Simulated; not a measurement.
C₂H₃BCl₂FN (SMILES CC#N.FB(Cl)Cl), singlet, geometry from GFN2-xTB, with bond 2-1 at 1.4 times its length; CASSCF(6,5)/STO-3G.

The program was given this input:
Input:
```yaml
crystal:
  periodic: [false, false, false]
  atoms:
    - {symbol: B, position_ang: [-0.13841066, -0.07640765, 0.77065541]}
    - {symbol: F, position_ang: [-0.39956988, 0.91601690, 2.34748703]}
    - {symbol: Cl, position_ang: [1.40529043, -1.06485352, 0.76470873]}
    - {symbol: Cl, position_ang: [-1.61990646, -1.01097017, 0.22988858]}
    - {symbol: C, position_ang: [0.52847452, 1.73176430, -2.79208491]}
    - {symbol: C, position_ang: [0.28487835, 1.27654577, -1.47621030]}
    - {symbol: N, position_ang: [0.08706148, 0.91349783, -0.40432327]}
    - {symbol: H, position_ang: [-0.35411500, 1.54784128, -3.40633945]}
    - {symbol: H, position_ang: [1.37933377, 1.18730327, -3.20480947]}
    - {symbol: H, position_ang: [0.75033595, 2.79934766, -2.78292133]}
basis:
  gaussian:
    orbitals: STO-3G
hamiltonian:
  xc: hf
magnetization: {spin_polarized: false}
correlation: {active_space: {window: {electrons: 6, orbitals: 5}}}
```

The log (banner, timings and long lists left out):

```
Functional definition: HF
586 factors; integrals over basis functions are off by at most 3.4e-5 eV
mean field evaluation 1: about -31607.8891 eV, gradient 3.8e1 eV
mean field evaluation 2: about -31608.0329 eV, gradient 3.8e1 eV
mean field evaluation 4: about -31615.7467 eV, gradient 3.5e0 eV
mean field evaluation 8: about -31615.8195 eV, gradient 6.8e-5 eV
mean field -31615.80424123 eV, -1161.8593759033 hartree, gradient 2.5e-6 eV, S^2 0.000000; 0 other end points of the search recorded, 0 dependent functions left out
reference -31615.80424123 eV, -1161.8593759033 hartree; 35, 35 occupied and 11, 11 virtual orbitals, 586 factors
state -31618.30101823 eV, -1161.9511307657 hartree
the orbitals are reached from a further start. From the first start the search ends at -31618.27239211 eV, -1161.9500787754 hartree
Total energy: -31618.30101823 eV, -1161.9511307657 hartree
```
